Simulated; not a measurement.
Isolated molecules relaxed with PBE0-D4/def2-TZVP; ΔE leaves out vibrations. CBS: MP2 limit from def2 TZ/QZ plus the TZ coupled-cluster correction, frozen cores. For Se outer-core shells are correlated without core-valence functions, which leaves a few kJ/mol of doubt a bond. Scalar relativity is left out up to krypton. One conformer a species, not always the lowest.

`B[Se]C(C)O` + `C1CC1` → `BC1CC1` + `CC(O)[SeH]`  (formal exchange of groups at a B–Se bond)

`B[Se]C(C)O`:

Cartesian coordinates in Å:
```
B -0.314 2.341 -0.703
Se -1.286 0.752 -0.407
C 0.207 -0.530 -0.038
C -0.112 -1.360 1.176
O 0.404 -1.388 -1.115
H 0.877 2.337 -0.610
H -0.933 3.321 -0.978
H 1.070 0.123 0.133
H -1.022 -1.942 1.014
H -0.248 -0.728 2.053
H 0.710 -2.056 1.362
H 0.648 -0.871 -1.888
```

`C1CC1`:

Z-matrix (Å, degrees):
```
C
C 1 1.497
C 1 1.497 2 60.0
H 1 1.083 2 118.0 3 107.9
H 1 1.083 2 118.0 3 -107.9
H 2 1.083 1 118.0 3 -107.9
H 2 1.083 1 118.0 3 107.9
H 3 1.083 1 118.0 2 107.9
H 3 1.083 1 118.0 2 -107.9
```

`BC1CC1`:

Cartesian coordinates in Å:
```
B 0.959 0.912 0.914
C -0.138 0.603 -0.088
C 0.048 -0.633 -0.978
C -0.940 -0.688 0.106
H 1.554 -0.002 1.417
H 1.253 2.033 1.217
H -0.697 1.405 -0.558
H 0.972 -1.187 -0.869
H -0.304 -0.532 -1.997
H -1.991 -0.629 -0.147
H -0.716 -1.282 0.983
```

`CC(O)[SeH]`:

Z-matrix (Å, degrees):
```
C
C 1 1.511
H 1 1.090 2 111.1
H 1 1.097 2 110.0 3 119.7
H 1 1.092 2 110.5 3 -120.9
O 2 1.406 1 112.3 3 -179.7
Se 2 1.956 1 112.6 3 57.8
H 2 1.098 1 110.2 3 -55.7
H 6 0.963 2 107.9 1 46.9
H 7 1.469 2 94.2 1 53.8
```

```json
{"species": "`B[Se]C(C)O`", "CCSD(T)/CBS(def2) energy (Eh)": "-2580.99660"}
{"species": "`C1CC1`", "CCSD(T)/CBS(def2) energy (Eh)": "-117.73368"}
{"species": "`BC1CC1`", "CCSD(T)/CBS(def2) energy (Eh)": "-143.11681"}
{"species": "`CC(O)[SeH]`", "CCSD(T)/CBS(def2) energy (Eh)": "-2555.58190"}
```

Q: Work out ΔE.

A: ΔE = (-143.11681) + (-2555.58190) − (-2580.99660) − (-117.73368) = 0.03157 Eh = +82.9 kJ/mol.

Largest T1 diagnostic among the species: 0.013.

From PBE to PBE0 (25 % exact exchange), in def2-TZVPP and without D4, ΔE moves by −3.5 kJ/mol. In def2-TZVPP, CCSD(T) changes the Hartree–Fock value by +11.2 kJ/mol (the triples alone add +2.8 kJ/mol) and MP2 changes it by +12.3 kJ/mol.

Wall-clock times of runs on species here (9 to 12 atoms): PBE0-D4/def2-TZVPP single point (4 runs), 2.2 to 3.7 s each on 2 to 4 threads; PBE0-D4/def2-TZVP relaxation (4 runs), 9.5 s to 4 min each on 2 to 4 threads; CCSD(T)/def2-TZVPP single point (4 runs), 32 s to 5.7 min each on 2 to 4 threads; PBE0-D4/def2-TZVP vibrational analysis (2 runs), 75 s to 2.6 min each on 2 threads. They ran on Arm Neoverse V1 or Arm Neoverse V2 (where recorded). Some hosts were shared, and the program was a development build.
